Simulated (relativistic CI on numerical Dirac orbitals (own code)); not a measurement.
# Electric-dipole transitions in Es39+

Method of calculation: Dirac-Coulomb-Breit CI, orbitals from a KLI potential per configuration, model QED, unscaled Slater integrals (own radial code, finite nucleus).

CI space (outside the closed core [Kr]): 4d¹⁰4f¹⁴, 4d¹⁰4f¹³5s, 4d¹⁰4f¹²5s², 4d¹⁰4f¹³5p, 4d¹⁰4f¹²5s5p, 4d¹⁰4f¹³5d, 4d¹⁰4f¹²5p², 4d¹⁰4f¹²5s5d, 4d⁹4f¹⁴5s, 4d⁹4f¹³5s², 4d¹⁰4f¹²5p5d, 4d¹⁰4f¹³5f, 4d⁹4f¹³5s5p, 4d⁹4f¹⁴5p, 4d¹⁰4f¹³6s, 4d¹⁰4f¹²5d². Levels of other configurations are missing.

| λ vac (Å) | Lower | Upper | A (s⁻¹) | gf | Branching (%) |
| --- | --- | --- | --- | --- | --- |
| 26.691 | 4d¹⁰4f¹³5s ³F°3 [5] | 4d⁹4f¹⁴5s ³D2 [155] | 5.09e+12 | 2.72e+00 | 93.1 |
| 26.696 | 4d¹⁰4f¹³5s ³F°2 [4] | 4d⁹4f¹⁴5s ³D1 [153] | 5.52e+12 | 1.77e+00 | 100.0 |
| 29.737 | 4d¹⁰4f¹³5s ¹F°3 [3] | 4d⁹4f¹⁴5s ¹D2 [100] | 3.89e+12 | 2.58e+00 | 95.3 |
| 29.760 | 4d¹⁰4f¹³5p ³D3 [6] | 4d⁹4f¹⁴5p ³P°2 [192] | 4.01e+12 | 2.66e+00 | 94.3 |
| 29.781 | 4d¹⁰4f¹³5s ³F°4 [2] | 4d⁹4f¹⁴5s ³D3 [99] | 3.74e+12 | 3.48e+00 | 92.2 |
| 29.785 | 4d¹⁰4f¹³5p ³G4 [7] | 4d⁹4f¹⁴5p ³F°3 [193] | 3.89e+12 | 3.62e+00 | 91.2 |
| 48.468 | 4d¹⁰4f¹³5p ³D3 [6] | 4d¹⁰4f¹³5d ³G°4 [42] | 6.80e+11 | 2.16e+00 | 39.9 |
| 48.622 | 4d¹⁰4f¹³5p ³G4 [7] | 4d¹⁰4f¹³5d ³G°4 [42] | 9.63e+11 | 3.07e+00 | 56.5 |
| 48.688 | 4d¹⁰4f¹³5p ³D3 [6] | 4d¹⁰4f¹³5d ³F°3 [38] | 1.25e+12 | 3.10e+00 | 75.0 |
| 49.074 | 4d¹⁰4f¹³5p ³G3 [8] | 4d¹⁰4f¹³5d ³H°4 [52] | 1.65e+12 | 5.37e+00 | 96.8 |
| 49.122 | 4d¹⁰4f¹³5p ³F2 [9] | 4d¹⁰4f¹³5d ³F°2 [56] | 1.23e+12 | 2.23e+00 | 76.4 |
| 49.140 | 4d¹⁰4f¹³5p ³G4 [7] | 4d¹⁰4f¹³5d ³H°5 [34] | 1.63e+12 | 6.49e+00 | 97.0 |
| 49.475 | 4d¹⁰4f¹³5p ³D3 [6] | 4d¹⁰4f¹³5d ³P°2 [33] | 1.50e+12 | 2.74e+00 | 96.9 |
| 57.141 | 4d¹⁰4f¹²5s² ¹I6 [26] | 4d¹⁰4f¹²5s5p ¹I°6 [194] | 1.40e+12 | 8.93e+00 | 99.9 |
| 57.530 | 4d¹⁰4f¹²5s² ³H6 [18] | 4d¹⁰4f¹²5s5p ³H°6 [131] | 1.32e+12 | 8.50e+00 | 99.9 |
| 57.530 | 4d¹⁰4f¹²5s² ³H5 [21] | 4d¹⁰4f¹²5s5p ³H°5 [171] | 1.18e+12 | 6.45e+00 | 92.9 |
| 57.642 | 4d¹⁰4f¹²5s² ¹D2 [20] | 4d¹⁰4f¹²5s5p ¹F°3 [152] | 1.12e+12 | 3.90e+00 | 91.9 |
| 57.678 | 4d¹⁰4f¹²5s² ³F3 [24] | 4d¹⁰4f¹²5s5p ³G°4 [178] | 1.01e+12 | 4.54e+00 | 76.8 |
| 57.732 | 4d¹⁰4f¹²5s² ³P2 [25] | 4d¹⁰4f¹²5s5p ³D°3 [187] | 1.18e+12 | 4.12e+00 | 91.0 |
| 57.771 | 4d¹⁰4f¹²5s² ³F4 [19] | 4d¹⁰4f¹²5s5p ³G°5 [133] | 1.10e+12 | 6.08e+00 | 85.6 |
| 57.863 | 4d¹⁰4f¹²5s² ¹G4 [23] | 4d¹⁰4f¹²5s5p ³F°4 [174] | 1.00e+12 | 4.52e+00 | 82.4 |
| 57.946 | 4d¹⁰4f¹²5s² ³F4 [19] | 4d¹⁰4f¹²5s5p ³F°4 [132] | 1.13e+12 | 5.12e+00 | 99.8 |
| 57.996 | 4d¹⁰4f¹²5s² ¹G4 [23] | 4d¹⁰4f¹²5s5p ³G°5 [173] | 1.17e+12 | 6.47e+00 | 91.5 |
| 58.073 | 4d¹⁰4f¹²5s² ³H5 [21] | 4d¹⁰4f¹²5s5p ³I°6 [165] | 1.27e+12 | 8.37e+00 | 99.9 |
| 58.086 | 4d¹⁰4f¹²5s² ³F4 [19] | 4d¹⁰4f¹²5s5p ³D°3 [130] | 1.12e+12 | 3.97e+00 | 94.5 |
| 58.114 | 4d¹⁰4f¹²5s² ¹I6 [26] | 4d¹⁰4f¹²5s5p ¹K°7 [188] | 1.24e+12 | 9.39e+00 | 100.0 |
| 58.159 | 4d¹⁰4f¹²5s² ³H6 [18] | 4d¹⁰4f¹²5s5p ³I°7 [128] | 1.25e+12 | 9.48e+00 | 100.0 |
| 58.188 | 4d¹⁰4f¹²5s² ¹G4 [23] | 4d¹⁰4f¹²5s5p ³G°3 [170] | 1.12e+12 | 3.99e+00 | 94.8 |
| 58.299 | 4d¹⁰4f¹²5s² ¹I6 [26] | 4d¹⁰4f¹²5s5p ¹H°5 [186] | 7.51e+11 | 4.21e+00 | 97.3 |
| 58.353 | 4d¹⁰4f¹²5s² ³H6 [18] | 4d¹⁰4f¹²5s5p ³G°5 [126] | 9.75e+11 | 5.48e+00 | 84.7 |
| 58.382 | 4d¹⁰4f¹²5s² ³H5 [21] | 4d¹⁰4f¹²5s5p ³G°4 [164] | 1.02e+12 | 4.68e+00 | 88.4 |
| 58.757 | 4d¹⁰4f¹³5s ³F°4 [2] | 4d¹⁰4f¹³5p ³F4 [13] | 5.51e+11 | 2.56e+00 | 59.8 |
| 58.833 | 4d¹⁰4f¹³5s ³F°2 [4] | 4d¹⁰4f¹³5p ³F3 [17] | 3.98e+11 | 1.45e+00 | 43.4 |
| 59.038 | 4d¹⁰4f¹³5s ¹F°3 [3] | 4d¹⁰4f¹³5p ³F4 [13] | 3.69e+11 | 1.73e+00 | 40.0 |
| 59.072 | 4d¹⁰4f¹³5s ³F°3 [5] | 4d¹⁰4f¹³5p ³F3 [17] | 5.19e+11 | 1.90e+00 | 56.5 |
| 59.233 | 4d¹⁰4f¹³5s ³F°2 [4] | 4d¹⁰4f¹³5p ³F2 [16] | 7.05e+11 | 1.86e+00 | 79.1 |
| 59.545 | 4d¹⁰4f¹³5s ¹F°3 [3] | 4d¹⁰4f¹³5p ¹F3 [12] | 6.84e+11 | 2.55e+00 | 77.7 |
| 59.792 | 4d¹⁰4f¹³5s ³F°4 [2] | 4d¹⁰4f¹³5p ³G5 [10] | 8.83e+11 | 5.21e+00 | 100.0 |
| 59.805 | 4d¹⁰4f¹³5s ³F°3 [5] | 4d¹⁰4f¹³5p ³G4 [15] | 8.80e+11 | 4.25e+00 | 99.5 |
| 60.025 | 4d¹⁰4f¹³5s ¹F°3 [3] | 4d¹⁰4f¹³5p ¹D2 [11] | 8.30e+11 | 2.24e+00 | 99.4 |
| 60.347 | 4d¹⁰4f¹³5s ³F°2 [4] | 4d¹⁰4f¹³5p ³D1 [14] | 8.31e+11 | 1.36e+00 | 100.0 |
| 81.405 | 4d¹⁰4f¹³5p ³F3 [17] | 4d¹⁰4f¹³5d ³G°4 [94] | 3.75e+11 | 3.35e+00 | 72.3 |
| 81.552 | 4d¹⁰4f¹³5p ³G4 [15] | 4d¹⁰4f¹³5d ³H°5 [90] | 5.11e+11 | 5.61e+00 | 99.7 |
| 81.579 | 4d¹⁰4f¹³5p ³F4 [13] | 4d¹⁰4f¹³5d ³G°5 [72] | 3.58e+11 | 3.92e+00 | 69.1 |
| 81.676 | 4d¹⁰4f¹³5p ³G5 [10] | 4d¹⁰4f¹³5d ³H°6 [65] | 3.93e+11 | 5.10e+00 | 99.9 |

Terms are leading LS components. Brackets give the number of a level in order of energy, since labels repeat. The list gives strong lines, with weight on those to low levels, without lines whose two gauges differ by over a factor of 2.5, among the lowest 200 of 1948 levels, so that lines to higher ones, which can be the strongest, are missing. Levels whose partners in the same complex of configurations lie outside the list can be far off, and so can their lines. Rates are taken at the computed energies, electric ones in the length gauge.

At this charge energies of transitions that change n are usually good to better than 1 %, and those within a shell (Δn = 0) to a few per cent.

LS names give the leading component of a level, which can be under half, so a name can repeat, a term be missing and a line seem to break the LS rules.

Time and hardware: the run behind this took 4.2 s on one thread (processor not recorded).
